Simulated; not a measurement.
Yb4+, configuration [Xe] 4f12.

All-electron calculation, scalar-relativistic Kohn-Sham, SCAN, spin-polarised, spherical densities, finite nucleus; open shells are filled with parallel spins first (spin-orbit coupling, left out, can overturn this in heavy ions); meta-GGA in the generalised Kohn-Sham scheme; Fermi nuclear charge, rms radius 5.3108 fm. Program: a radial shooting solver on a logarithmic mesh with Libxc functionals.

Energy parts (Ry):
total: -28113.8267
kinetic: 30633.1599
electron-nucleus: -68933.3446
Hartree: 10770.4887
exchange-correlation: -584.1307

Orbitals (lengths in bohr, moments of r in powers of bohr):
orbital	occ.	eigenvalue (Ry)	<r>	<r^2>	<r^4>
1s down	1	-4510.312	0.01966	0.0005301	7.565e-07
1s up	1	-4510.312	0.01966	0.0005301	7.565e-07
2s up	1	-769.4150	0.08330	0.008205	0.0001161
2s down	1	-769.4108	0.08330	0.008205	0.0001161
2p up	3	-678.3206	0.07415	0.006715	0.00008930
2p down	3	-678.3175	0.07415	0.006715	0.00008930
3s up	1	-177.5590	0.2165	0.05358	0.004329
3s down	1	-177.4733	0.2164	0.05354	0.004323
3p up	3	-149.9161	0.2161	0.05416	0.004611
3p down	3	-149.8267	0.2161	0.05412	0.004604
3d up	5	-116.2244	0.1963	0.04519	0.003614
3d down	5	-116.1516	0.1962	0.04514	0.003606
4s up	1	-38.72028	0.4867	0.2673	0.1037
4s down	1	-38.53775	0.4870	0.2676	0.1040
4p up	3	-29.57926	0.5162	0.3030	0.1371
4p down	3	-29.40094	0.5166	0.3036	0.1377
4d up	5	-17.51244	0.5561	0.3585	0.2085
4d down	5	-17.33653	0.5570	0.3599	0.2107
5s up	1	-7.71757	1.161	1.511	3.333
5s down	1	-7.68599	1.167	1.526	3.399
5p up	3	-5.47594	1.337	2.013	6.056
5p down	3	-5.44962	1.342	2.028	6.141
4f up	7	-4.28818	0.6924	0.6083	0.8971
4f down	5	-4.12025	0.7001	0.6248	0.9627

The highest occupied level is 4f down at -56.059 eV. Summed over all electrons, <r^2> = 29.43 bohr^2, which gives a Langevin (diamagnetic) susceptibility term of -23.3 x 10^-6 cm^3/mol. The spin density at the nucleus is 0.12 e/bohr^3 (1s 0.01, 2s -0.97, 3s -11.41, 4s 5.19, 5s 7.30).

Empty levels of this run are not shown, since the potential may be unsettled where no density lies.

Cost: the run behind this took 0.47 s of wall time on one thread (processor not recorded).
